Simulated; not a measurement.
`[CH3][W](=[O])(=[O])[F]` + `CNC` → `C[N](C)[W](=[O])(=[O])[F]` + CH₄ at 298.15 K and 1 bar (ligand exchange at a W–C bond).

Calculated with an electronic-structure code (gas phase, PBE0-D4/def2-TZVP geometries, no zero-point term in ΔE). CCSD(T)/CBS is the MP2 limit (def2-TZVPP, def2-QZVPP) plus CCSD(T) − MP2 in def2-TZVPP, frozen cores. This one scheme is used for every species. Elements past krypton have def2 core potentials. For W outer-core shells are correlated without core-valence functions, which leaves a few kJ/mol of doubt a bond. One conformer a species, not always the lowest.

| species | CCSD(T)/CBS energy (Eh) | H − E (kJ/mol) | S (J/(mol·K)) |
| --- | --- | --- | --- |
| `[CH3][W](=[O])(=[O])[F]` | -357.10971 | 136.1 | 347.7 |
| `CNC` | -135.00321 | 256.9 | 271.4 |
| `C[N](C)[W](=[O])(=[O])[F]` | -451.69287 | 266.0 | 403.7 |
| CH₄ | -40.46206 | 127.4 | 186.2 |

H − E and S are ideal-gas, rigid-rotor, harmonic terms from PBE0-D4/def2-TZVP, for one conformer and one mirror image of each species. 1 Eh = 2625.50 kJ/mol, R = 8.31446 J/(mol·K).

Task: By hand: ΔE, ΔH, ΔS and ΔG.

Result: ΔE = (-451.69287) + (-40.46206) − (-357.10971) − (-135.00321) = -0.04201 Eh = -110.3 kJ/mol. Δ(H − E) = 266.0 + 127.4 − 136.1 − 256.9 = 0.4, so ΔH = -109.9 kJ/mol. ΔS = 403.7 + 186.2 − 347.7 − 271.4 = -29.2 J/(mol·K). ΔG = -109.9 − 298.15 × (-29.2)/1000 = -101.2 kJ/mol.

Task: By hand: the equilibrium constant, and the temperature at which ΔG would vanish if ΔH and ΔS stayed fixed.

Result: log₁₀ K = −ΔG/(RT ln 10) = 17.7. ΔG = 0 at ΔH/ΔS = 3764 K, far beyond where these terms or the molecules hold.

ΔH outweighs TΔS. A doubt of 5 kJ/mol in ΔE shifts log₁₀ K by 0.9 here. Other conformers and mirror images would add mixing entropy, several J/(mol·K) or more a flexible species. Modes under 60 cm⁻¹, often nearly free rotors, make the harmonic entropy too high. These are equilibria of isolated gas molecules and say nothing of rates. Largest T1 diagnostic: 0.023 (customary marks: 0.02 for closed shells, 0.045 for open ones).

Wall times of runs on species here (5 to 13 atoms): PBE0-D4/def2-TZVPP single point (4 runs), 0.25 to 4.9 s each on 2 to 4 threads, plus one NVIDIA H100 GPU for one of the runs; PBE0-D4/def2-TZVP vibrational analysis (4 runs), 1.7 s to 2.3 min each on 2 to 4 threads, plus one NVIDIA H100 GPU for one of the runs. They ran on AMD EPYC 7R13 or Intel Xeon Platinum 8488C (where recorded). Some hosts and some GPUs were shared, so the times are rough. The program was a development build.
